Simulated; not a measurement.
The gradient vanishes at this geometry of H11Si5.

```xyz
16

Si    -1.4080    -0.0001     2.0555
Si    -0.1414     0.0265     0.1004
Si     0.0243     2.2429    -0.6662
Si    -1.2200    -1.2991    -1.5145
Si     2.0119    -0.8314     0.5273
H     -0.8738     0.8776     3.1486
H     -1.6699    -1.3730     2.6004
H      0.6352     3.1142     0.3868
H      0.8849     2.3015    -1.8900
H     -1.3301     2.7810    -1.0071
H     -0.4056    -1.3481    -2.7700
H     -1.3966    -2.6965    -1.0073
H     -2.5670    -0.7333    -1.8392
H      2.6977     0.0020     1.5642
H      1.9123    -2.2378     1.0293
H      2.8462    -0.8264    -0.7180
```
Charge 0, spin multiplicity 2.

Is this stationary point a minimum or a saddle point for PBE/def2-TZVP, unrestricted? Give the evidence from the Hessian.

Minimum. Harmonic wavenumbers (cm⁻¹): 65, 73, 73, 82, 84, 84 (the lowest ones). At this point <S²> = 0.75.
